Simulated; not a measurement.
The numbers below are computed, except where a source is named.
Species: the vanadium ion V3+. Configuration: [Ne] 3s1 3p6 3d2 4d1 (not the ground configuration).

Code: a radial shooting solver on a logarithmic mesh with Libxc functionals. Model: non-relativistic Kohn-Sham, MS2 meta-GGA, spin-polarised, spherical densities, point nucleus; open shells are filled with parallel spins first; meta-GGA in the generalised Kohn-Sham scheme.

Energy parts (hartree):
total: -938.51334
kinetic: 937.77107
electron-nucleus: -2191.68120
Hartree: 358.91982
exchange-correlation: -43.52303

Orbitals (lengths in bohr, moments of r in powers of bohr):
1s up: occ. 1; eigenvalue (hartree) -198.0910; <r> 0.06698
1s down: occ. 1; eigenvalue (hartree) -198.0732; <r> 0.06698
2s up: occ. 1; eigenvalue (hartree) -23.95772; <r> 0.3097
2s down: occ. 1; eigenvalue (hartree) -23.91495; <r> 0.3093
2p up: occ. 3; eigenvalue (hartree) -20.39556; <r> 0.2750
2p down: occ. 3; eigenvalue (hartree) -20.34781; <r> 0.2746
3s up: occ. 1; eigenvalue (hartree) -4.36301; <r> 0.9236
3s down: occ. 0; eigenvalue (hartree) -4.15032; <r> 0.9324
3p up: occ. 3; eigenvalue (hartree) -3.35732; <r> 0.9658
3p down: occ. 3; eigenvalue (hartree) -3.16011; <r> 0.9782
3d up: occ. 2; eigenvalue (hartree) -1.79708; <r> 1.073
3d down: occ. 0; eigenvalue (hartree) -1.62842; <r> 1.103
4s up: occ. 0; eigenvalue (hartree) -1.18612; <r> 2.435
4s down: occ. 0; eigenvalue (hartree) -1.09861; <r> 2.415
4p up: occ. 0; eigenvalue (hartree) -0.95923; <r> 2.728
4d up: occ. 1; eigenvalue (hartree) -0.64031; <r> 3.418
4f up: occ. 0; eigenvalue (hartree) -0.41876; <r> 4.208

The highest occupied level is 4d up at -17.424 eV. The configuration is held as typed, so some empty levels lie below it. Virial ratio -V/T = 2.00079. The electron density at the nucleus is 8146 e/bohr^3. Summed over all electrons, <r^2> = 24.39 bohr^2, which gives a Langevin (diamagnetic) susceptibility term of -19.3 x 10^-6 cm^3/mol. The density falls to 0.001 e/bohr^3 at r = 4.28 bohr. The spin density at the nucleus is 47.53 e/bohr^3 (1s 0.53, 2s -0.41, 3s 47.40), a Fermi contact field of 2.49e+03 T.

The calculation behind this took 0.16 s on one thread (processor not recorded).
